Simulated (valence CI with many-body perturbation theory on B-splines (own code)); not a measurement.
**E1 line list for Pa85+**

Computed by valence CI with perturbative core correlation (CI+MBPT): four valence electrons over a frozen Dirac-Fock core [He], a basis of 11 s, 11 p, 10 d, 8 f, 5 g, 2 h functions for each j, with the one-electron correlation potential Σ1 (screened to all orders), the two-electron term Σ2, the three-electron term Σ3, Breit, model QED; selected single and double excitations, second order for the rest, scaled by the run's own slope (own B-spline code, finite nucleus).

The last digits are not significant, and no measured levels were compared; by estimate large intervals hold to a few tenths of a per cent, small ones and those within an open d or f shell to about a per cent. Among the levels kept, up to 960 cm⁻¹ of a level comes from second order outside the variational space, and about a tenth of that is noise between levels of different J, which matters for small intervals.

Lines 151 to 200 of 584 in falling wavelength, among levels below 25038 eV, chosen from the strongest by gf and those to the six lowest levels. Wavelengths and rates use the calculated energies. Electric multipoles are in the length gauge, E1 and E2 with the static RPA response of the core. Weak lines are less certain than strong ones. Lines between different terms over intervals too small for the method are left out, as are lines whose strength nearly cancels.

Levels are named by their leading jj configuration (3d3/2^4 stands for four electrons in 3d with j = 3/2), which in mixed levels can hold well under half, so a name can repeat and another be missing. Letters in brackets count levels of one name in rising energy.

| λ vac (nm) | Upper | Lower | A (s⁻¹) | log gf | Branch % |
| --- | --- | --- | --- | --- | --- |
| 0.9839 | (2s 2p1/2 2p3/2 3d3/2) J=1 [d] | (2s 2p1/2 2p3/2 3p1/2) J=1 [b] | 2.25e+12 | -1.01 | 0.0 |
| 0.9837 | (2s^2 2p1/2 3d3/2) J=1 | (2s^2 2p1/2 3p1/2) J=1 | 3.04e+12 | -0.88 | 0.1 |
| 0.9799 | (2s 2p1/2 2p3/2 3p3/2) J=2 [d] | (2s 2p1/2 2p3/2 3s) J=2 [c] | 4.85e+12 | -0.46 | 0.8 |
| 0.9780 | (2s^2 2p1/2 3p3/2) J=2 | (2s^2 2p1/2 3s) J=1 | 1.28e+13 | -0.04 | 52.0 |
| 0.9778 | (2s 2p1/2 2p3/2 3p3/2) J=1 [a] | (2s 2p1/2 2p3/2 3s) J=2 [a] | 2.29e+12 | -1.01 | 0.3 |
| 0.9770 | (2s^2 2p1/2 3p3/2) J=1 | (2s^2 2p1/2 3s) J=1 | 4.42e+12 | -0.72 | 22.6 |
| 0.9770 | (2s 2p1/2 2p3/2 3p3/2) J=1 [c] | (2s 2p1/2 2p3/2 3s) J=1 [c] | 5.39e+12 | -0.64 | 0.8 |
| 0.9765 | (2s 2p1/2 2p3/2 3p3/2) J=0 [a] | (2s 2p1/2 2p3/2 3s) J=1 [a] | 1.11e+13 | -0.80 | 1.0 |
| 0.9746 | (2p1/2^2 2p3/2 3p3/2) J=2 | (2p1/2^2 2p3/2 3s) J=1 | 6.19e+12 | -0.36 | 0.6 |
| 0.9743 | (2s^2 2p1/2 3p3/2) J=1 | (2s^2 2p1/2 3s) J=0 | 8.76e+12 | -0.43 | 44.7 |
| 0.9730 | (2s 2p1/2 2p3/2 3p3/2) J=0 [b] | (2s 2p1/2 2p3/2 3s) J=1 [b] | 1.00e+13 | -0.85 | 6.6 |
| 0.9727 | (2s 2p1/2 2p3/2 3p3/2) J=2 [b] | (2s 2p1/2 2p3/2 3s) J=3 | 2.69e+12 | -0.72 | 0.4 |
| 0.9699 | (2s 2p1/2^2 3p3/2) J=2 | (2s 2p1/2^2 3s) J=1 | 1.12e+13 | -0.10 | 2.4 |
| 0.9696 | (2s 2p1/2 2p3/2 3p3/2) J=2 [d] | (2s 2p1/2 2p3/2 3s) J=1 [b] | 7.53e+12 | -0.28 | 1.3 |
| 0.9681 | (2s^2 2p3/2 3p3/2) J=2 | (2s^2 2p3/2 3s) J=1 | 6.82e+12 | -0.32 | 19.2 |
| 0.9679 | (2s 2p1/2 2p3/2 3p3/2) J=1 [c] | (2s 2p1/2 2p3/2 3s) J=0 | 5.62e+12 | -0.63 | 0.9 |
| 0.9675 | (2s 2p1/2 2p3/2 3p3/2) J=1 [c] | (2s 2p1/2 2p3/2 3s) J=1 [b] | 1.24e+12 | -1.28 | 0.2 |
| 0.9670 | (2s 2p1/2^2 3p3/2) J=1 | (2s 2p1/2^2 3s) J=1 | 4.56e+12 | -0.72 | 0.4 |
| 0.9650 | (2p1/2^2 2p3/2 3p3/2) J=2 | (2p1/2^2 2p3/2 3s) J=2 | 6.19e+12 | -0.36 | 0.6 |
| 0.9628 | (2s 2p1/2 2p3/2 3p3/2) J=2 [a] | (2s 2p1/2 2p3/2 3s) J=2 [a] | 5.25e+12 | -0.44 | 0.8 |
| 0.9618 | (2s 2p1/2 2p3/2 3p3/2) J=1 [d] | (2s 2p1/2 2p3/2 3s) J=0 | 2.37e+12 | -1.01 | 0.8 |
| 0.9614 | (2s 2p1/2 2p3/2 3p3/2) J=3 [b] | (2s 2p1/2 2p3/2 3s) J=3 | 7.21e+12 | -0.15 | 0.9 |
| 0.9614 | (2s 2p1/2 2p3/2 3p3/2) J=1 [d] | (2s 2p1/2 2p3/2 3s) J=1 [b] | 7.80e+12 | -0.49 | 2.7 |
| 0.9590 | (2s^2 2p3/2 3p3/2) J=2 | (2s^2 2p3/2 3s) J=2 | 6.79e+12 | -0.33 | 19.1 |
| 0.9556 | (2s^2 2p3/2 3d5/2) J=4 | (2s 2p1/2 2p3/2 3s) J=3 | 8.50e+11 | -0.98 | 20.2 |
| 0.9552 | (2s 2p1/2 2p3/2 3d3/2) J=1 [b] | (2s 2p1/2 2p3/2 3p1/2) J=2 [a] | 1.58e+12 | -1.19 | 0.0 |
| 0.9494 | (2p1/2^2 2p3/2 3p3/2) J=0 | (2p1/2^2 2p3/2 3s) J=1 | 1.39e+13 | -0.73 | 1.6 |
| 0.9420 | (2s 2p1/2 2p3/2 3p3/2) J=2 [b] | (2s 2p1/2 2p3/2 3s) J=2 [a] | 1.67e+12 | -0.96 | 0.3 |
| 0.9409 | (2s^2 2p3/2 3p3/2) J=0 | (2s^2 2p3/2 3s) J=1 | 1.48e+13 | -0.71 | 33.4 |
| 0.9298 | (2s 2p1/2 2p3/2 3p3/2) J=3 [c] | (2s 2p1/2 2p3/2 3s) J=2 [b] | 1.63e+12 | -0.83 | 0.2 |
| 0.9070 | (2s 2p1/2 2p3/2 3p3/2) J=1 [d] | (2s 2p1/2 2p3/2 3s) J=2 [b] | 2.37e+12 | -1.06 | 0.8 |
| 0.9046 | (2s 2p1/2 2p3/2 3p3/2) J=2 [c] | (2s 2p1/2 2p3/2 3s) J=1 [a] | 7.76e+11 | -1.32 | 0.1 |
| 0.3766 | (2s^2 2p3/2^2) J=2 | (2s 2p1/2^2 2p3/2) J=1 | 2.90e+11 | -2.51 | 26.4 |
| 0.3670 | (2s^2 2p3/2^2) J=0 | (2s 2p1/2^2 2p3/2) J=1 | 6.46e+11 | -2.88 | 55.6 |
| 0.3636 | (2s^2 2p3/2^2) J=2 | (2s 2p1/2^2 2p3/2) J=2 | 3.18e+11 | -2.50 | 28.9 |
| 0.2979 | (2s 2p1/2 2p3/2^2) J=2 [a] | (2s^2 2p1/2 2p3/2) J=2 | 3.17e+11 | -2.68 | 1.2 |
| 0.2967 | (2s 2p1/2 2p3/2^2) J=2 [a] | (2s^2 2p1/2 2p3/2) J=1 | 2.55e+13 | -0.77 | 97.1 |
| 0.2946 | (2s 2p1/2 2p3/2^2) J=3 | (2s^2 2p1/2 2p3/2) J=2 | 2.47e+13 | -0.65 | 99.6 |
| 0.2940 | (2s 2p1/2 2p3/2 3p3/2) J=1 [b] | (2s^2 2p1/2 3p3/2) J=2 | 1.33e+13 | -1.29 | 1.1 |
| 0.2916 | (2s^2 2p3/2 3d5/2) J=3 | (2s^2 2p1/2 3p3/2) J=2 | 6.23e+12 | -1.25 | 0.1 |
| 0.2911 | (2s 2p3/2^3) J=2 | (2s^2 2p3/2^2) J=2 | 7.89e+13 | -0.30 | 98.6 |
| 0.2910 | (2p1/2 2p3/2^3) J=1 | (2s 2p1/2 2p3/2^2) J=1 [b] | 2.62e+13 | -1.00 | 10.8 |
| 0.2908 | (2p1/2^2 2p3/2^2) J=2 | (2s 2p1/2^2 2p3/2) J=1 | 7.54e+13 | -0.32 | 48.1 |
| 0.2905 | (2p1/2 2p3/2^3) J=1 | (2s 2p1/2 2p3/2^2) J=2 [b] | 2.18e+13 | -1.08 | 9.0 |
| 0.2902 | (2p1/2 2p3/2^3) J=1 | (2s 2p1/2 2p3/2^2) J=1 [a] | 1.18e+14 | -0.35 | 48.5 |
| 0.2898 | (2p1/2 2p3/2^3) J=2 | (2s 2p1/2 2p3/2^2) J=1 [b] | 3.05e+13 | -0.72 | 12.8 |
| 0.2894 | (2p1/2 2p3/2^3) J=2 | (2s 2p1/2 2p3/2^2) J=2 [b] | 1.45e+14 | -0.04 | 60.8 |
| 0.2893 | (2p1/2^2 2p3/2 3s) J=1 | (2s 2p1/2^2 3s) J=0 | 5.46e+13 | -0.69 | 6.1 |
| 0.2891 | (2s 2p1/2 2p3/2 3p3/2) J=2 [c] | (2s^2 2p1/2 3p3/2) J=1 | 9.77e+13 | -0.21 | 13.1 |
| 0.2890 | (2p1/2 2p3/2^3) J=2 | (2s 2p1/2 2p3/2^2) J=1 [a] | 2.18e+13 | -0.86 | 9.2 |

The run behind this took 95 s of wall time on one thread of Arm Neoverse V1. The host was shared with other jobs.
